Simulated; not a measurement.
The numbers below are computed, except where a source is named.
All-electron atom: Md26+ in [Xe] 4f14 5d7 (the NIST ground configuration).

Level of theory: non-relativistic Kohn-Sham, TPSS, spin-polarised, spherical densities, point nucleus; open shells are filled with parallel spins first (spin-orbit coupling, left out, can overturn this in heavy ions); meta-GGA in the generalised Kohn-Sham scheme; relativity is left out, which matters for an element this heavy (a radial shooting solver on a logarithmic mesh with Libxc functionals).

Energy parts (hartree):
| part | energy |
|---|---|
| total | -31777.2915 |
| kinetic | 31772.6006 |
| electron-nucleus | -73483.5475 |
| Hartree | 10412.6113 |
| exchange-correlation | -478.9558 |

Orbitals (lengths in bohr, moments of r in powers of bohr; <r^-3> diverges for s and p1/2):
1s down: occ. 1; eigenvalue (hartree) -4508.724; <1/r> 100.5; <r^4> 2.247e-07
1s up: occ. 1; eigenvalue (hartree) -4508.724; <1/r> 100.5; <r^4> 2.247e-07
2s up: occ. 1; eigenvalue (hartree) -817.5064; <1/r> 23.92; <r^4> 0.00003463
2s down: occ. 1; eigenvalue (hartree) -817.4631; <1/r> 23.92; <r^4> 0.00003463
2p up: occ. 3; eigenvalue (hartree) -794.0154; <1/r> 23.96; <r^4> 0.00002136; <r^-3> 37650
2p down: occ. 3; eigenvalue (hartree) -793.9830; <1/r> 23.96; <r^4> 0.00002136; <r^-3> 37650
3s up: occ. 1; eigenvalue (hartree) -230.7773; <1/r> 9.507; <r^4> 0.001078
3s down: occ. 1; eigenvalue (hartree) -230.7616; <1/r> 9.508; <r^4> 0.001077
3p up: occ. 3; eigenvalue (hartree) -219.1094; <1/r> 9.475; <r^4> 0.0009260; <r^-3> 8712
3p down: occ. 3; eigenvalue (hartree) -219.0934; <1/r> 9.475; <r^4> 0.0009257; <r^-3> 8712
3d up: occ. 5; eigenvalue (hartree) -197.4066; <1/r> 9.435; <r^4> 0.0005789; <r^-3> 1602
3d down: occ. 5; eigenvalue (hartree) -197.3767; <1/r> 9.434; <r^4> 0.0005788; <r^-3> 1602
4s up: occ. 1; eigenvalue (hartree) -78.72667; <1/r> 4.412; <r^4> 0.01902
4s down: occ. 1; eigenvalue (hartree) -78.70970; <1/r> 4.411; <r^4> 0.01900
4p up: occ. 3; eigenvalue (hartree) -73.14717; <1/r> 4.342; <r^4> 0.01911; <r^-3> 2385
4p down: occ. 3; eigenvalue (hartree) -73.12479; <1/r> 4.341; <r^4> 0.01908; <r^-3> 2383
4d up: occ. 5; eigenvalue (hartree) -62.73918; <1/r> 4.208; <r^4> 0.01870; <r^-3> 409.4
4d down: occ. 5; eigenvalue (hartree) -62.70477; <1/r> 4.208; <r^4> 0.01866; <r^-3> 409.2
4f up: occ. 7; eigenvalue (hartree) -48.25176; <1/r> 4.013; <r^4> 0.01615; <r^-3> 111.9
4f down: occ. 7; eigenvalue (hartree) -48.21308; <1/r> 4.015; <r^4> 0.01609; <r^-3> 112.0
5s up: occ. 1; eigenvalue (hartree) -34.62780; <1/r> 2.229; <r^4> 0.2409
5s down: occ. 1; eigenvalue (hartree) -34.44269; <1/r> 2.230; <r^4> 0.2411
5p up: occ. 3; eigenvalue (hartree) -32.19478; <1/r> 2.164; <r^4> 0.2649; <r^-3> 714.6
5p down: occ. 3; eigenvalue (hartree) -32.01002; <1/r> 2.165; <r^4> 0.2655; <r^-3> 715.7
5d up: occ. 5; eigenvalue (hartree) -27.78384; <1/r> 2.034; <r^4> 0.3221; <r^-3> 115.1
5d down: occ. 2; eigenvalue (hartree) -27.60254; <1/r> 2.034; <r^4> 0.3238; <r^-3> 115.1

The highest occupied level is 5d down at -751.10 eV. Virial ratio -V/T = 2.00015. Summed over all electrons, <r^2> = 10.69 bohr^2, which gives a Langevin (diamagnetic) susceptibility term of -8.47 x 10^-6 cm^3/mol. For comparison, the ionisation energy in NIST's Atomic Spectra Database is 760 eV (theoretical). In exact Kohn-Sham theory the highest level is minus the ionisation energy, but local and semilocal functionals leave it too shallow, through self-interaction and a potential that decays too fast; potentials with the right tail come closer. The density falls to 0.001 e/bohr^3 at r = 1.56 bohr. The spin density at the nucleus is -3.681 e/bohr^3 (1s -0.033, 2s -1.857, 3s -1.650, 4s 1.539, 5s -1.680). Spin moment in Bohr magnetons: 3.

The run behind this needed 0.23 s (wall time) on one thread (processor not recorded).
